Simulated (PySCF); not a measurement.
Gas-phase reaction: CF3Br + F = BrF + CF3

Method: PySCF energies plus ideal-gas RRHO corrections (1 bar). † marks an energy on the PBE0/def2-TZVP geometry and frequencies; other levels use their own. MP2 freezes the core. 6-31G* has spherical d functions here. Open shells (unrestricted): F (multiplicity 2, electronic degeneracy 6), CF3 (multiplicity 2); the rest are closed-shell singlets. Spin-orbit splitting is ignored; it lowers the true energy and changes the entropy of F. B3LYP is the form with VWN-RPA correlation. Br: all electrons, no relativistic terms. MP2 isn't extrapolated to the basis-set limit; its ΔH°(298 K) is 71.9 kJ in def2-SVP and 51.0 kJ in def2-TZVPP. The harmonic model lacks anharmonicity and excited electronic states, which grow with temperature; levels with a mode under 35 cm⁻¹ are left out.

ΔH° and ΔS° at 298 K: B3LYP/6-31G* 42 kJ, 35 J/K; M06-2X/def2-TZVP† 51 kJ, 35 J/K; MP2/def2-TZVPP† 51 kJ, 35 J/K; PBE0/def2-SVP† 61 kJ, 35 J/K.

With the heat capacities included, give log10 K (1 bar) at 600, 800, 1400, 1600, 2500 K from B3LYP/6-31G*, M06-2X/def2-TZVP†, MP2/def2-TZVPP†, PBE0/def2-SVP†.


```csv
T (K),B3LYP/6-31G*,M06-2X/def2-TZVP†,MP2/def2-TZVPP†,PBE0/def2-SVP†
600,-1.9,-2.7,-2.7,-3.6
800,-1.1,-1.7,-1.7,-2.3
1400,-0.1,-0.4,-0.4,-0.8
1600,0.1,-0.2,-0.2,-0.6
2500,0.4,0.2,0.2,0.0
```
